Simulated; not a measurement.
The gradient vanishes at this geometry of H5O7Si2.

```xyz
14

O     -0.5214     0.4342     2.0366
Si     0.8642    -0.2229     1.3744
O      0.8224    -1.8503     1.0598
O      2.2178     0.1241     2.2506
O      0.7569     0.6650    -0.0604
Si    -0.5860     0.5038    -1.0711
O     -1.9126     1.2028    -0.3702
O     -0.3343     1.1572    -2.5666
O     -0.6815    -1.1665    -1.2430
H      0.2557    -2.0158     0.2686
H      2.9336    -0.5288     2.1563
H     -1.8772     1.0832     0.6062
H     -0.5359     2.1072    -2.6311
H     -1.4022    -1.4933    -1.8099
```
Charge 0, spin multiplicity 2.

**Question.** Is this stationary point a minimum or a saddle point for PBE/def2-SVP, unrestricted? Give the evidence from the Hessian.

**Answer.** Minimum. Harmonic wavenumbers (cm⁻¹): 53, 109, 134, 147, 163, 183, 223, 244, 272, 286, 317, 321, 330, 351, 377, 389, 540, 587, 646, 746, 773, 798, 806, 849, 885, 909, 915, 939, 961, 1001, 1042, 3527, 3576, 3765, 3767, 3769. At this point <S²> = 0.75.
